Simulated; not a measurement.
The numbers below are computed, except where a source is named.
Exchange energies: the exact (Fock) value of the Kohn-Sham orbitals and density-functional approximations, as 100 (|E| - |E exact|)/|E exact|, negative where the magnitude is too small. Species: Bi [Hg] 6p3; Tb4+ [Xe] 4f7; Au+ [Xe] 4f14 5d10; N3+ [He] 2s2; Tc [Kr] 4d5 5s2. Level of theory: non-relativistic Kohn-Sham, exchange-only LDA, spin-polarised, spherical densities, point nucleus (a radial shooting solver on a logarithmic mesh with Libxc functionals). Every spin shell is full or empty, so the densities are truly spherical. Functionals are evaluated on that one density, not self-consistently.

| functional | Bi | Tb4+ | Au+ | N3+ | Tc |
|---|---|---|---|---|---|
| exact (hartree) | -365.945 | -241.239 | -337.768 | -5.09288 | -124.147 |
| LDA | -3.75 | -4.20 | -3.79 | -12.74 | -5.13 |
| PBE | -0.35 | -0.30 | -0.31 | -0.93 | -0.39 |
| PBEsol | -1.78 | -1.93 | -1.77 | -5.23 | -2.35 |
| revPBE | -0.27 | -0.19 | -0.22 | +0.27 | -0.23 |
| RPBE | -0.24 | -0.14 | -0.19 | +0.61 | -0.17 |
| PW86 | -0.42 | -0.22 | -0.35 | +0.76 | -0.06 |
| AM05 | -3.56 | -3.94 | -3.59 | -10.06 | -4.75 |
| SOGGA | -1.79 | -1.94 | -1.78 | -5.37 | -2.37 |
| EV93 | -0.54 | -0.34 | -0.48 | +4.58 | -0.15 |
| TPSS | -0.45 | -0.29 | -0.39 | +0.52 | -0.19 |
| revTPSS | -0.91 | -0.84 | -0.87 | +0.31 | -0.85 |
| r2SCAN | -0.20 | -0.09 | -0.15 | -0.42 | -0.05 |
| MS2 | -0.68 | -0.57 | -0.64 | +0.57 | -0.50 |
| Tao-Mo | -0.85 | -0.75 | -0.80 | +0.68 | -0.73 |
| TASK | -1.80 | -1.97 | -1.81 | -2.88 | -2.33 |

Time and hardware: 5 timed runs behind this needed 0.05 to 0.24 s of wall time each (median 0.18 s), on one thread (processor not recorded).
